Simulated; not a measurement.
System: diphosphane, P₂H₄, charge 0, multiplicity 1. SMILES: PP
Geometry: optimised at B3LYP-D3(BJ)/def2-TZVP.

B3LYP/6-311+G** beside other levels, property by property. Terms: atomisation electronic, to ground-state atoms; 6-311+G** with 5d, 6d on Na to Ar; no dispersion term unless named; open shells spin-unrestricted; each state is the SCF solution reached for its charge and spin; six Cartesian d functions in 6-31G* and its kin unless marked 5d; spin-orbit terms left out; valence correlation only; non-relativistic. CBS marks a two-point X^-3 extrapolation of the correlation energy; Hartree-Fock from the larger set. The bracket is a focal-point correction in the basis named. Ab initio and DFT rows: single points at B3LYP-D3(BJ) geometries, with unscaled harmonic terms from B3LYP/6-31G* at its own minima, enthalpies of formation by atomisation with measured atoms. Levels can end on unlike triplets.

Coupled cluster is a level with limits of its own, used here on species with T1 under 0.025 (0.045 for open shells) and stable references: (a) RI-MP2/CBS(aug-cc-pV(T+d)Z,aug-cc-pV(Q+d)Z)+[CCSD(T)-MP2]/aug-cc-pV(T+d)Z; (b) CCSD(T)/CBS(cc-pV(T+d)Z,cc-pV(Q+d)Z).

```json
[
 {"property": "enthalpy of formation at 298 K (kcal/mol)", "B3LYP/6-311+G**": "11.5", "PBE/6-31G*": "14.6", "B3LYP/6-31G*": "13.8", "B3LYP/def2-TZVPD": "3.7", "to compare with": "5.9 coupled cluster (b)"},
 {"property": "atomisation energy (kcal/mol)", "B3LYP/6-311+G**": "364.7", "PBE/6-31G*": "361.6", "B3LYP/6-31G*": "362.4", "B3LYP/def2-TZVPD": "372.4", "to compare with": "370.3 coupled cluster (b)"},
 {"property": "vertical ionisation energy to the doublet (eV)", "B3LYP/6-311+G**": "9.08", "PBE/6-31G*": "8.90", "B3LYP/6-31G*": "9.04", "B3LYP/def2-TZVPD": "9.06", "to compare with": "9.28 coupled cluster (a)"},
 {"property": "vertical triplet-singlet gap, E(triplet) - E(singlet) (eV)", "B3LYP/6-311+G**": "4.30", "PBE/6-31G*": "4.16", "B3LYP/6-31G*": "4.33", "B3LYP/def2-TZVPD": "4.25", "to compare with": "4.45 coupled cluster (a)"}
]
```

As the rows show:
- enthalpy of formation at 298 K: B3LYP/6-311+G** lies 5.6 kcal/mol above coupled cluster.
- atomisation energy: B3LYP/6-311+G** lies 5.6 kcal/mol below coupled cluster.
- vertical ionisation energy to the doublet: B3LYP/6-311+G** lies 0.20 eV below coupled cluster.
- vertical triplet-singlet gap, E(triplet) - E(singlet): B3LYP/6-311+G** lies 0.15 eV below coupled cluster.

The properties are those with a value to compare with, at most eight drawn at random. No case is left out for the size of its miss. Left out are saddle points of the reference geometry, anions that the best level run finds unbound, excited spin states, species near biochemistry, cases with under five habitual levels, runs that failed or whose electronic state is in doubt, and table entries that another table contradicts.
